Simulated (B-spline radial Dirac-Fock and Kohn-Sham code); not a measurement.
# Magnetic form factor of the 3d shell of At⁶²⁺

System: astatine as At⁶²⁺, configuration [Ar] 3d5.

Input of the calculation (task.json; shells as n, l, electrons):

```json
{"items": [{
  "Z": 85,
  "q": 62,
  "cfg": [[1, 0, 2], [2, 0, 2], [2, 1, 6], [3, 0, 2], [3, 1, 6], [3, 2, 5]],
  "A": 210,
  "rrms": 5.5391,
  "do": ["scatter"],
  "s": [0.0, 0.05, 0.1, 0.15, 0.2, 0.25, 0.3, 0.35, 0.4, 0.45, 0.5, 0.6, 0.7, 0.8, 0.9, 1.0, 1.1, 1.2, 1.4, 1.6, 1.8, 2.0, 2.5, 3.0, 3.5, 4.0, 5.0, 6.0],
  "pz": [0, 0.1, 0.14, 0.19, 0.25, 0.34, 0.47, 0.64, 0.87, 1.2, 1.6, 2.2, 3.0, 4.1, 5.6, 7.6, 10.0, 14.0, 19.0, 26.0, 36.0],
  "hv_scatter": [1000, 2000, 8047.8, 17479.3, 20000, 30000, 50000, 200000]
}]}
```

Command: `python xray_run.py task.json out`

Method: Dirac-Fock orbitals of the configuration average with a finite nucleus. Computed with an atomic code on a B-spline grid. ⟨j_K⟩ is the integral of the 3d radial density with the spherical Bessel function j_K(4πsr), s = sin θ/λ.

| s (Å⁻¹) | ⟨j0⟩ | ⟨j2⟩ | ⟨j4⟩ |
| --- | --- | --- | --- |
| 0 | 1.0000 | 0.0000 | 0.0000 |
| 0.05 | 0.9996 | 0.0002 | 0.0000 |
| 0.1 | 0.9983 | 0.0007 | 0.0000 |
| 0.15 | 0.9961 | 0.0016 | 0.0000 |
| 0.2 | 0.9931 | 0.0028 | 0.0000 |
| 0.25 | 0.9892 | 0.0043 | 0.0000 |
| 0.3 | 0.9844 | 0.0062 | 0.0000 |
| 0.35 | 0.9789 | 0.0084 | 0.0000 |
| 0.4 | 0.9725 | 0.0109 | 0.0000 |
| 0.45 | 0.9653 | 0.0138 | 0.0001 |
| 0.5 | 0.9574 | 0.0169 | 0.0001 |
| 0.6 | 0.9392 | 0.0240 | 0.0002 |
| 0.7 | 0.9182 | 0.0321 | 0.0004 |
| 0.8 | 0.8945 | 0.0412 | 0.0007 |
| 0.9 | 0.8684 | 0.0511 | 0.0012 |
| 1 | 0.8401 | 0.0616 | 0.0017 |
| 1.1 | 0.8099 | 0.0726 | 0.0025 |
| 1.2 | 0.7781 | 0.0840 | 0.0034 |
| 1.4 | 0.7106 | 0.1074 | 0.0059 |
| 1.6 | 0.6398 | 0.1306 | 0.0094 |

Radial moments of the shell: ⟨r²⟩ = 0.02364, ⟨r⁴⟩ = 0.0009360, ⟨r⁶⟩ = 5.586e-05 in powers of bohr.
